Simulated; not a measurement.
The californium ion Cf46+, 52 electrons, occupied as [Kr] 4d10 4f6.

All-electron calculation, scalar-relativistic Kohn-Sham, SCAN, spin-polarised, spherical densities, finite nucleus; open shells are filled with parallel spins first (spin-orbit coupling, left out, can overturn this in heavy ions); meta-GGA in the generalised Kohn-Sham scheme; Fermi nuclear charge, rms radius 5.84 fm (estimated from 0.836 A^(1/3) + 0.57 fm). Program: a radial shooting solver on a logarithmic mesh with Libxc functionals.

Energy parts (eV):
| part | energy |
|---|---|
| total | -859690.76 |
| kinetic | 1046236.76 |
| electron-nucleus | -2096883.89 |
| Hartree | 203177.90 |
| exchange-correlation | -12221.53 |

Orbitals (lengths in bohr, moments of r in powers of bohr; <r^-3> diverges for s and p1/2; r(max) is where P^2 peaks; r(90%) holds 90 % of the orbital's charge):
[
 {"orbital": "1s up", "occ.": "1", "eigenvalue (eV)": "-137637.8", "r(90%)": "0.0231", "r(max)": "0.007209", "<r^-3>": "-"},
 {"orbital": "1s down", "occ.": "1", "eigenvalue (eV)": "-137637.8", "r(90%)": "0.0231", "r(max)": "0.007209", "<r^-3>": "-"},
 {"orbital": "2s up", "occ.": "1", "eigenvalue (eV)": "-28034.18", "r(90%)": "0.0814", "r(max)": "0.04366", "<r^-3>": "-"},
 {"orbital": "2s down", "occ.": "1", "eigenvalue (eV)": "-28033.41", "r(90%)": "0.0814", "r(max)": "0.04366", "<r^-3>": "-"},
 {"orbital": "2p up", "occ.": "3", "eigenvalue (eV)": "-23115.45", "r(90%)": "0.0809", "r(max)": "0.03805", "<r^-3>": "62530"},
 {"orbital": "2p down", "occ.": "3", "eigenvalue (eV)": "-23114.72", "r(90%)": "0.0808", "r(max)": "0.03805", "<r^-3>": "62530"},
 {"orbital": "3s up", "occ.": "1", "eigenvalue (eV)": "-8695.037", "r(90%)": "0.197", "r(max)": "0.1239", "<r^-3>": "-"},
 {"orbital": "3s down", "occ.": "1", "eigenvalue (eV)": "-8683.903", "r(90%)": "0.196", "r(max)": "0.1238", "<r^-3>": "-"},
 {"orbital": "3p up", "occ.": "3", "eigenvalue (eV)": "-7340.512", "r(90%)": "0.208", "r(max)": "0.1282", "<r^-3>": "15730"},
 {"orbital": "3p down", "occ.": "3", "eigenvalue (eV)": "-7327.513", "r(90%)": "0.208", "r(max)": "0.1281", "<r^-3>": "15780"},
 {"orbital": "3d up", "occ.": "5", "eigenvalue (eV)": "-6283.014", "r(90%)": "0.196", "r(max)": "0.1053", "<r^-3>": "1639"},
 {"orbital": "3d down", "occ.": "5", "eigenvalue (eV)": "-6272.089", "r(90%)": "0.196", "r(max)": "0.1051", "<r^-3>": "1645"},
 {"orbital": "4s up", "occ.": "1", "eigenvalue (eV)": "-3608.367", "r(90%)": "0.396", "r(max)": "0.2701", "<r^-3>": "-"},
 {"orbital": "4s down", "occ.": "1", "eigenvalue (eV)": "-3589.609", "r(90%)": "0.396", "r(max)": "0.2703", "<r^-3>": "-"},
 {"orbital": "4p up", "occ.": "3", "eigenvalue (eV)": "-3139.853", "r(90%)": "0.426", "r(max)": "0.2888", "<r^-3>": "4803"},
 {"orbital": "4p down", "occ.": "3", "eigenvalue (eV)": "-3122.737", "r(90%)": "0.427", "r(max)": "0.2891", "<r^-3>": "4763"},
 {"orbital": "4d up", "occ.": "5", "eigenvalue (eV)": "-2723.911", "r(90%)": "0.439", "r(max)": "0.2873", "<r^-3>": "484.6"},
 {"orbital": "4d down", "occ.": "5", "eigenvalue (eV)": "-2706.224", "r(90%)": "0.440", "r(max)": "0.2878", "<r^-3>": "479.8"},
 {"orbital": "4f up", "occ.": "6", "eigenvalue (eV)": "-2332.939", "r(90%)": "0.418", "r(max)": "0.2392", "<r^-3>": "118.3"}
]

The highest occupied level is 4f up at -2332.9 eV. The electron density at the nucleus is 1.147e+07 e/bohr^3 (large components only). For comparison, the ionisation energy in NIST's Atomic Spectra Database is 2320 eV (theoretical). In exact Kohn-Sham theory the highest level is minus the ionisation energy, but local and semilocal functionals leave it too shallow, through self-interaction and a potential that decays too fast; potentials with the right tail come closer. Spin moment in Bohr magnetons: 6. The spin density at the nucleus is -217.5 e/bohr^3 (1s -0.1, 2s -68.3, 3s -541.3, 4s 392.2). The density falls to 0.001 e/bohr^3 at r = 0.89 bohr.

Empty levels of this run are not shown, since the potential may be unsettled where no density lies.

The calculation behind this took 0.21 s on one thread (processor not recorded).
